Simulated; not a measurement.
Q: All-electron atom: Cm III in [Rn] 5f8 (the NIST ground configuration). Method: Dirac Kohn-Sham, PBE, spin-unpolarised, spherical densities, finite nucleus; open shells fill j = l - 1/2 first; Fermi nuclear charge, rms radius 5.8153 fm; computed with a radial shooting solver on a logarithmic mesh with Libxc functionals. Some entries of the table are withheld. Estimate them.

| orbital | occ. | eigenvalue (hartree) | <r^2> (bohr^2) | r(max) (bohr) |
|---|---|---|---|---|
| 1s1/2 | 2 | -4717.526 | 0.0002319 | 0.007512 |
| 2s1/2 | 2 | -895.9754 | (1) | 0.04546 |
| 2p1/2 | 2 | -866.3722 | 0.002309 | 0.03201 |
| 2p3/2 | 4 | -692.2135 | 0.003469 | 0.04148 |
| 3s1/2 | 2 | -229.5751 | 0.02196 | 0.1286 |
| 3p1/2 | 2 | -215.8232 | 0.01961 | 0.1186 |
| 3p3/2 | 4 | -175.2481 | 0.02568 | 0.1373 |
| 3d3/2 | 4 | -153.3751 | 0.01916 | 0.1052 |
| 3d5/2 | 6 | -145.3456 | 0.02076 | 0.1102 |
| 4s1/2 | 2 | -60.25199 | 0.1009 | 0.2856 |
| 4p1/2 | 2 | -53.92080 | 0.09999 | 0.2810 |
| 4p3/2 | 4 | -43.11627 | 0.1265 | 0.3167 |
| 4d3/2 | 4 | -33.02761 | 0.1245 | (2) |
| 4d5/2 | 6 | -31.06950 | 0.1327 | (3) |
| 4f5/2 | 6 | -17.78577 | 0.1232 | 0.2643 |
| 4f7/2 | 8 | -17.25716 | 0.1271 | 0.2686 |
| 5s1/2 | 2 | -13.95209 | 0.4223 | 0.5867 |
| 5p1/2 | 2 | -11.40610 | 0.4539 | 0.6008 |
| 5p3/2 | 4 | -8.72168 | 0.5750 | 0.6734 |
| 5d3/2 | 4 | -4.98009 | 0.7123 | 0.7197 |
| 5d5/2 | 6 | -4.58067 | 0.7637 | 0.7430 |
| 6s1/2 | 2 | -2.41923 | 2.074 | 1.243 |
| 6p1/2 | 2 | -1.67893 | 2.606 | 1.352 |
| 6p3/2 | 4 | -1.26170 | 3.560 | 1.561 |
| 5f5/2 | 6 | -0.63037 | 1.969 | 0.9192 |
| 5f7/2 | 2 | -0.58242 | 2.130 | 0.9387 |

A: 
(1) 2s1/2 <r^2> (bohr^2): 0.003390
(2) 4d3/2 r(max) (bohr): 0.3038
(3) 4d5/2 r(max) (bohr): 0.3138

The calculation behind this needed 0.19 s (wall time) on one thread (processor not recorded).
